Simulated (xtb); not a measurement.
xtb input (GFN-FF):

```bash
xtb mol.xyz --gfnff --opt tight --chrg 0 --uhf 0
```
mol.xyz:
```
5

Cl    -0.02376922     0.09891280     2.41492263
Ge    -0.00268822     0.01118671     0.27311966
Br     2.05015803    -0.74987150    -0.42417250
Br    -1.65187721    -1.42450313    -0.43297808
Br    -0.38427796     2.11610342    -0.56552124
```

Output:

```
           -------------------------------------------------
          |                Calculation Setup                |
           -------------------------------------------------

          ==================== Thresholds ====================
          CN  :   150.00000
          rep :   500.00000
          disp:  2500.00000
          HB1 :   250.00000
          HB2 :   450.00000

          Pauling EN used:
          Z :17  EN :  3.16
          Z :32  EN :  2.01
          Z :35  EN :  2.96
          electric field strengths (au): 0.000

           -------------------------------------------------
          |           Force Field Initialization            |
           -------------------------------------------------

          distances ...
          ----------------------------------------
          generating topology and atomic info file ...
          pair mat ...
          computing topology distances matrix with Floyd-Warshall algo ...
          making topology EEQ charges ...
          #fragments for EEQ constrain: 1
          ----------------------------------------
          generating topology and atomic info file ...
          pair mat ...
          computing topology distances matrix with Floyd-Warshall algo ...
          making topology EEQ charges ...
          #fragments for EEQ constrain: 1
          rings ...
          # BATM   0
          # H in HB   0

  atom   neighbors  erfCN metchar sp-hybrid imet pi  qest     coordinates
    1  Cl      1    0.98   0.00         0    0    0  -0.115   -0.044917    0.186918    4.563542
    2  Ge      4    3.48   0.01         3    0    0   0.258   -0.005080    0.021140    0.516121
    3  Br      1    0.98   0.00         0    0    0  -0.048    3.874237   -1.417052   -0.801570
    4  Br      1    0.98   0.00         0    0    0  -0.048   -3.121596   -2.691921   -0.818210
    5  Br      1    0.98   0.00         0    0    0  -0.048   -0.726180    3.998856   -1.068680

          #atoms :   5
          #bonds :   4
          #angl  :   6
          #tors  :   0
          #nmol  :   1
          #optfrag :   1
           -------------------------------------------------
          |                   G F N - F F                   |
          |          A general generic force-field          |
          |                  Version 1.0.3                  |
           -------------------------------------------------
          Number of HB bonds (bound hydrogen)     0
          Number of HB bonds (unbound hydrogen)   0
          Number of XB bonds                      0

[...]
------------------------------------------------------------------------
 total energy gain   :        -0.0009788 Eh       -0.6142 kcal/mol
 total RMSD          :         0.1716059 a0        0.0908 Å
 total power (kW/mol):        -0.4283088 (step)-2103.9584 (real)
------------------------------------------------------------------------

 ANCopt (total)                0 d,  0 h,  0 min,  0.001 sec
 optimizer setup                ...        0 min,  0.000 sec (  5.301%)
 model hessian                  ...        0 min,  0.000 sec (  6.151%)
 ANC generation                 ...        0 min,  0.000 sec (  6.242%)
 coordinate transformation      ...        0 min,  0.000 sec (  1.625%)
 single point calculation       ...        0 min,  0.000 sec ( 12.262%)
 optimization log               ...        0 min,  0.000 sec (  8.224%)
 hessian update                 ...        0 min,  0.000 sec (  0.689%)
 rational function              ...        0 min,  0.000 sec ( 10.635%)

================
 final structure:
================
5
 xtb: 6.7.1
Cl          -0.02281844003996        0.09495617280109        2.31832341064573
Ge          -0.00169602057621        0.00705785489972        0.17231467762460
Br           2.10018869992076       -0.76527365063883       -0.35713104541481
Br          -1.69356682347586       -1.45661970711386       -0.36615477213126
Br          -0.39456199582872        2.17170763005188       -0.50198180072426

 Bond Distances (Angstroems)
 ---------------------------
Cl1-Ge2=2.1479       Ge2-Cl1=2.1479       Ge2-Br3=2.3010       Ge2-Br4=2.3010       Ge2-Br5=2.3010       Br3-Ge2=2.3010
Br4-Ge2=2.3010       Br5-Ge2=2.3010
 Ge Cl Rav=2.1479 sigma=0.0000  Rmin=2.1479  Rmax=2.1479     1
 Br Ge Rav=2.3010 sigma=0.0000  Rmin=2.3010  Rmax=2.3010     3

 selected bond angles (degree)
 --------------------
Br3-Ge2-Cl1=104.63             Br4-Ge2-Cl1=104.63             Br4-Ge2-Br3=113.85             Br5-Ge2-Cl1=104.63
Br5-Ge2-Br3=113.85             Br5-Ge2-Br4=113.85

 selected dihedral angles (degree)
 ---------------------------------

           -------------------------------------------------
          |                Final Singlepoint                |
           -------------------------------------------------
         :::::::::::::::::::::::::::::::::::::::::::::::::::::
         ::                     SUMMARY                     ::
         :::::::::::::::::::::::::::::::::::::::::::::::::::::
         :: total energy              -0.169596456212 Eh    ::
         :: gradient norm              0.000008103851 Eh/a0 ::
         ::.................................................::
         :: bond energy               -0.183175247618 Eh    ::
         :: angle energy               0.004043984432 Eh    ::
         :: torsion energy             0.000000000000 Eh    ::
         :: repulsion energy           0.032169854412 Eh    ::
         :: electrostat energy        -0.017646122808 Eh    ::
         :: dispersion energy         -0.004988924629 Eh    ::
         :: HB energy                  0.000000000000 Eh    ::
         :: XB energy                  0.000000000000 Eh    ::
         :: bonded atm energy          0.000000000000 Eh    ::
         :: external energy            0.000000000000 Eh    ::
         :: add. restraining           0.000000000000 Eh    ::
         :: total charge              -0.000000000000 e     ::
         :::::::::::::::::::::::::::::::::::::::::::::::::::::

           -------------------------------------------------
          |                Property Printout                |
           -------------------------------------------------

molecular dipole:
                 x           y           z       tot (Debye)
 q only:        0.003      -0.014      -0.334       0.849
           -------------------------------------------------
          |                Geometry Summary                 |
           -------------------------------------------------

      molecular mass/u    :      347.7910711
   center of mass at/Å    :        0.0000905      -0.0003765      -0.0091924
  moments of inertia/u·Å² :        0.8271797E+03   0.8271797E+03   0.1188215E+04
rotational constants/cm⁻¹ :        0.2037965E-01   0.2037965E-01   0.1418735E-01

 * 4 selected distances

     #   Z          #   Z                                           value/Å
     1  17 Cl       2  32 Ge                                      2.1479122 (min)
     2  32 Ge       3  35 Br                                      2.3010278
     2  32 Ge       4  35 Br                                      2.3010278 (max)
     2  32 Ge       5  35 Br                                      2.3010278

 * 2 distinct bonds (by element types)

   Z      Z             #   av. dist./Å        max./Å        min./Å
  17 Cl  32 Ge          1     2.1479122     2.1479122     2.1479122
  32 Ge  35 Br          3     2.3010278     2.3010278     2.3010278

optimized geometry written to: xtbopt.xyz

           -------------------------------------------------
          | TOTAL ENERGY               -0.169596456212 Eh   |
          | GRADIENT NORM               0.000008103851 Eh/α |
           -------------------------------------------------
########################################################################
[WARNING] Runtime exception occurred
-1- gfnff_setup: Could not read topology file.
########################################################################

------------------------------------------------------------------------
Note: The following floating-point exceptions are signalling: IEEE_UNDERFLOW_FLAG IEEE_DENORMAL
normal termination of xtb
------------------------------------------------------------------------
 total:
 SCF:
 ANC optimizer:
```
